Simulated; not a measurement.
Consider the substitution at a C–O bond: `OCCO` + `BO` → `BOCCO` + H₂O.

Isolated molecules relaxed with PBE0-D4/def2-TZVP; ΔE leaves out vibrations. CCSD(T)/CBS adds triple-zeta CCSD(T) − MP2 to the extrapolated MP2 energy (def2 sets, frozen cores). This one scheme is used for every species. DFT in def2-TZVPP. Each species was taken in one conformer, which may not be the lowest.

`OCCO`:

```xyz
10

O     1.006    1.260    0.549
C     0.369    0.032    0.793
C    -0.755   -0.209   -0.189
O    -0.277   -0.155   -1.523
H     1.096    1.332   -0.408
H     1.088   -0.803    0.739
H    -0.023    0.059    1.814
H    -1.494    0.591   -0.107
H    -1.255   -1.163    0.023
H     0.246   -0.943   -1.691
```

`BO`:

Z-matrix (Å, degrees):
```
B
O 1 1.348
H 1 1.196 2 116.8
H 1 1.202 2 120.7 3 -180.0
H 2 0.961 1 113.5 3 180.0
```

`BOCCO`:

Cartesian coordinates in Å:
```
B 0.898 1.982 -0.186
O 0.348 1.101 0.662
C -0.584 0.125 0.236
C 0.056 -1.250 0.288
O -0.871 -2.263 -0.021
H 0.581 1.980 -1.347
H 1.697 2.747 0.269
H -1.442 0.154 0.911
H -0.930 0.350 -0.781
H 0.411 -1.446 1.301
H 0.929 -1.274 -0.379
H -1.094 -2.204 -0.954
```

H₂O:

Z-matrix (Å, degrees):
```
O
H 1 0.960
H 1 0.960 2 105.1
```

| level | ΔE (kJ/mol) | difference from CCSD(T)/CBS |
| --- | --- | --- |
| PBE-D4 | 5.2 | 6.3 |
| r2SCAN-D4 | 5.5 | 6.6 |
| ωB97X-V | 4.9 | 6.0 |
| ωB97M-V | 5.0 | 6.1 |
| B2PLYP | 4.1 | 5.2 |
| PBE | 7.3 | 8.4 |
| r2SCAN | 6.3 | 7.4 |
| HF/def2-TZVPP | 4.6 | 5.7 |
| MP2/def2-TZVPP | 1.6 | 2.7 |
| SCS-MP2/def2-TZVPP | 2.2 | 3.3 |
| CCSD/def2-TZVPP | 2.5 | 3.6 |
| HF/def2-QZVPP | 3.4 | 4.5 |
| SCS-MP2/def2-QZVPP | 0.1 | 1.2 |
| HF/CBS(def2) | 3.3 | 4.4 |
| MP2/CBS(def2) | -1.6 | -0.5 |
| CCSD/CBS(def2) | -0.7 | 0.4 |
| CCSD(T)/CBS | -1.1 | 0 |

Largest T1 diagnostic among the species: 0.014.

The D4 term adds −3.1 kJ/mol with B3LYP and −2.0 kJ/mol with PBE0; it sums over pairs of atoms, weighted by their polarisabilities, and B3LYP, whose exchange is more repulsive, gets the larger term.

B3LYP here is the variant with VWN-RPA as its local correlation; programs differ in this.

CCSD(T)/CBS has its own doubt, a few kJ/mol and more with outer-core shells, so smaller differences from it don't rank the levels.

Wall times of runs on species here (3 to 12 atoms): B97M-V/def2-TZVPP single point (2 runs), 0.55 to 2.5 s each on 2 threads; PBE0-D4/def2-TZVPP single point (4 runs), 0.2 to 2.9 s each on 2 to 4 threads; wB97X-V/def2-TZVPP single point (4 runs), 0.5 to 7.5 s each on 2 to 4 threads; CCSD(T)/def2-TZVPP single point (4 runs), 0.3 s to 2.9 min each on 2 to 4 threads, plus one NVIDIA H100 GPU for one of the runs; PBE0-D4/def2-TZVP relaxation (4 runs), 0.8 to 48 s each on 2 to 4 threads; MP2/def2-QZVPP single point, 37 s on 4 threads. They ran on AMD EPYC 7R13 or Arm Neoverse V1 (where recorded). Some hosts and some GPUs were shared, so the times are rough. The program was a development build.
